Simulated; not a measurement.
Reactions of CH$_{6}$OSn (`O[CH2][SnH3]`).

Gas-phase electronic energies from the program, PBE0-D4/def2-TZVP geometries. CCSD(T)/CBS is the MP2 limit (def2-TZVPP, def2-QZVPP) plus CCSD(T) − MP2 in def2-TZVPP, frozen cores. def2 core potentials past Kr. For Sn outer-core shells are correlated without core-valence functions, which leaves a few kJ/mol of doubt a bond. Each species was taken in one conformer, which may not be the lowest.

| reaction | HF/CBS(def2) (kcal/mol) |
| --- | --- |
| `O[CH2][SnH3]` + `CO[SiH](Cl)OC` → `O[CH2][SnH2][Cl]` + `CO[SiH2]OC` | 0.0 |
| `O[CH2][SnH3]` + `[CH3][Al]([SiH3])[Cl]` → `[SiH3][Al]([Cl])[SnH3]` + `CCO` | -14.0 |
| `O[CH2][SnH3]` + `CC([SiH3])[SiH2]F` → `F[SiH2][SnH3]` + `CC([SiH3])CO` | -5.0 |
| `O[CH2][SnH3]` + `C=C(F)CS` → `O[CH2][SnH2][SH]` + `C=C(C)F` | -30.8 |

Question: Give the CCSD(T)/CBS values in the same order. (Estimate.)

Answer: Computed: 2.4, -11.5, -3.1, -32.2 kcal/mol.

Largest T1 diagnostic: 0.013, for `[SiH3][Al]([Cl])[SnH3]`.

Wall-clock times of runs on species here: CCSD(T)/def2-TZVPP single point (13 runs), 27 s to 17 min each. They ran on 2 to 4 threads of various AMD EPYC, Arm Neoverse and Intel Xeon processors (where recorded), plus one NVIDIA H100 GPU for one of the runs. Some shared hosts and GPUs; development build.
